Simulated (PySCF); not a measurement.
# Telling isomers of C₈H₁₁P apart by NMR

PySCF 2.14.0 with density-fitted response routines calculation with NMR shieldings at PBE0/pcSseg-1/GIAO and geometry: PBE0-D3(BJ)/def2-SVP; averaged over atoms made equivalent by symmetry, fast rotation or ring inversion, one computed conformer, gas phase, relativity neglected.

References, each an isolated molecule treated in the same way: TMS for ¹H and ¹³C. Splittings of carbon signals by F and P are missing where no couplings were computed. Where no couplings were computed, multiplicities follow the n + 1 count of equivalent neighbours, and m marks all less simple cases (inequivalent or close neighbours, rings, F or P nearby). Shifts are as computed. Against solution values, carbons near 30 ppm lie about +2 ppm off and those near 130 ppm about +5 ppm (rms about the fit 1.9 ppm; single classes can miss by 10 ppm). Of 1328 compounds with measured shifts, 309 miss one by over three times the rms of a fit or turn the order of signals round; such compounds aren't used in these exercises. Signals without a measured value on file couldn't be tested in this way; 1H shifts scatter by 0.2 ppm about their fit, and single ones miss by 0.5 ppm.

(1) Tabulate the signals of `CP(C)c1ccccc1`, `CCc1cpccc1C` and their relative energies.

(2) What is the quickest way to tell CP(C)c1ccccc1 from CCc1cpccc1C?

Answers

(1) 
```tsv
SMILES	carbon types	δC	δH	E rel. (kcal/mol)
CP(C)c1ccccc1	1×C 5×CH 2×CH3	149.8, 135.4, 133.8, 132.6, 16.9	7.43 (m, 2H), 7.41 (m, 2H), 7.33 (m, 1H), 1.19 (m, 6H)	0.0
CCc1cpccc1C	2×C 3×CH 1×CH2 2×CH3	164.3, 162.5, 154.4, 142.4, 142.1, 33.5, 24.0, 17.6	8.72 (m, 1H), 8.65 (m, 1H), 7.83 (m, 1H), 2.64 (q, 2H), 2.48 (s, 3H), 1.16 (t, 3H)	4.9
```

Energies are electronic energies at PBE0/pcSseg-1 on these geometries, without zero-point or thermal terms, each for the one conformer computed, which needn't be the lowest.

(2) Count the carbon signals: 5 against 8. The first has an aromatic CH at 132.6 ppm, the second an sp3 CH2 on an aromatic ring at 33.5 ppm. Their most deshielded carbons lie at 149.8 and 164.3 ppm. In the proton spectra the most deshielded non-exchanging signals are 7.43 (m, 2H) and 8.72 (m, 1H).

Run times: of two timed runs behind this (PBE0/pcSseg-1 NMR shielding; inputs of 20 atoms), the shorter took 33 s of wall time and the longer 43 s, on one thread of AMD EPYC 9R45 or Arm Neoverse V1. The hosts were shared with other jobs, which can slow a run.
